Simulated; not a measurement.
The numbers below are computed, except where a source is named.
The nickel ion Ni23+, 5 electrons, occupied as [He] 2s2 2p1. Level of theory: Dirac Kohn-Sham, PBE, spin-unpolarised, spherical densities, point nucleus; open shells are shared between the two j in proportion to 2j + 1 (a radial shooting solver on a logarithmic mesh with Libxc functionals).

Normalised radial functions P(r) = r R(r) (large component), r in bohr:

r,1s1/2
0.005886,1.5139
0.007364,1.8087
0.00914,2.1264
0.01134,2.4701
0.01408,2.8274
0.01747,3.1777
0.02186,3.5018
0.02713,3.7367
0.03367,3.8504
0.04179,3.7996
0.05186,3.5543
0.06437,3.1121
0.08053,2.4867
0.09995,1.8059
0.124,1.1566
0.154,0.6342
0.1911,0.2868
0.2371,0.1022
0.2967,0.0256
0.3682,0.0046
0.457,0.0005
0.5672,0.0000
0.7039,0.0000
0.8736,0.0000
1.093,0.0000
1.356,0.0000
1.684,0.0000

1s1/2: eigenvalue -9658.5 eV, 0 radial nodes, <r> = 0.0538 bohr, 90 % of the charge inside 0.0960 bohr.

Time and hardware: the run behind this took 0.05 s (wall time) on one thread (processor not recorded).
